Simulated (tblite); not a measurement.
What does the GFN2-xTB structure of `C=Cc1c(Cl)ncn1[SiH3]` look like in three dimensions?

```
atom  x, y, z in Å
C1     2.2667   -1.4584   -0.0192
C2     0.9876   -1.1005   -0.0826
C3     0.4696    0.2211    0.1455
C4     1.0615    1.4083    0.5297
Cl5    2.6882    1.7229    0.8936
N6     0.1440    2.4047    0.6083
C7    -0.9839    1.8493    0.2811
N8    -0.8723    0.5273   -0.0118
Si9   -2.1871   -0.5402   -0.4873
H10    3.0468   -0.7587    0.2187
H11    2.5657   -2.4745   -0.2081
H12    0.2332   -1.8394   -0.3271
H13   -1.9178    2.3713    0.2408
H14   -2.3216   -1.5615    0.5497
H15   -1.8423   -1.1051   -1.7899
H16   -3.3459    0.3424   -0.5526
```

Orientation and origin are arbitrary. Atoms count from 1 in this order. N8 (pyrrole-type nitrogen) is planar (angles 128.4°, 126.0° and 105.7°, sum 360.0°, 0.00 Å off the plane of its three neighbours). The 5-membered ring C3–C4–N6–C7–N8 has internal angles of 104.9° to 113.5°; it is planar, 0.00 Å rms from its mean plane, widest ring torsion 0°. The 9 heavy atoms lie in one plane (0.017 Å rms). The C–N distances run from 1.299 Å (N6–C7, aromatic) to 1.385 Å (C3–N8, aromatic), a spread of 0.086 Å.

Bonds between heavy atoms (Å): C1=C2 1.330, C2–C3 1.438, C3–C4 1.381, C4–Cl5 1.696, C4–N6 1.357, N6–C7 1.299, C7–N8 1.359, N8–Si9 1.759, C3–N8 1.385.

The geometry is computed with GFN2-xTB (gas phase).

Point group: near Cs, missed by 0.21 Å at most; the miss may be what the optimiser left on a soft mode. Its GFN2-xTB frequencies are all real (lowest 62 cm⁻¹). One conformer, not necessarily the lowest (C1–C2–C3–C4 -3°).

Wall-clock times with 16 atoms in the input: GFN2-xTB harmonic vibrations run, 1.2 s; GFN2-xTB geometry optimisation, 1.3 s. They ran on one thread of Arm Neoverse N1. Each time covers all that its run computed. The hosts were shared with other jobs, which can slow a run.
